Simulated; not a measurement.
Reactions of C3H6O2Si, SMILES `C=C1O[SiH]1OC`.

Gas-phase electronic energies from the program, PBE0-D4/def2-TZVP geometries. CBS: MP2 limit from def2 TZ/QZ plus the TZ coupled-cluster correction, frozen cores. This one scheme is used for every species, atoms too. For atomizations the MP2-based limit and the directly extrapolated one differ by several kJ/mol either way, and by 10 to 25 for some Ge, Se and Sn compounds, so smaller differences from it don't rank the levels. Open shells (•) are unrestricted, without spin–orbit coupling. Spin–orbit coupling would lower the free atoms: a little for C, O, Si. Elements past krypton have def2 core potentials. Bonds to Mo are less sure, by a few kJ/mol each and by 10 to 20 or more in all where they break to atoms, as the def2 sets lack core-valence functions. Each species was taken in one conformer, which may not be the lowest.

Task: Order these by ΔE at CCSD(T)/CBS, lowest first. (Best estimate.)
A. `C=C1O[SiH]1OC` → `C=COC(=O)[SiH3]`
B. `C=C1O[SiH]1OC` → `COC#CO[SiH3]`
C. `C=C1O[SiH]1OC` + `[NH2][Mo](=[S])(=[S])[Cl]` → `C=C1O[SiH]1N` + `C[O][Mo](=[S])(=[S])[Cl]`
D. `C=C1O[SiH]1OC` → `C=C1C[SiH](O)O1`
E. `C=C1O[SiH]1OC` → `C=C=C(O)[SiH2]O`
F. `C=C1O[SiH]1OC` → `[SiH3]C1OC=CO1`
G. `C=C1O[SiH]1OC` → 3 C• + 6 H• + 2 O• + Si•
H. `C=C1O[SiH]1OC` → `C=C1O[SiH2]1` + `C=O`

Result: D (-179.3 kJ/mol), C (+0.9 kJ/mol), E (+32.2 kJ/mol), A (+86.0 kJ/mol), F (+171.5 kJ/mol), H (+217.2 kJ/mol), B (+242.6 kJ/mol), G (+4859.3 kJ/mol).

Largest T1 diagnostic: 0.024, for `[NH2][Mo](=[S])(=[S])[Cl]`.

Wall times of runs on species here (4 to 12 atoms): PBE0-D4/def2-TZVP relaxation (11 runs), 4.1 to 91 s each; PBE0-D4/def2-TZVP vibrational analysis (7 runs), 4 s to 2.6 min each. They ran on 2 to 4 threads of various AMD EPYC, Arm Neoverse and Intel Xeon processors (where recorded). Some hosts were shared with other jobs. The program was a development build.
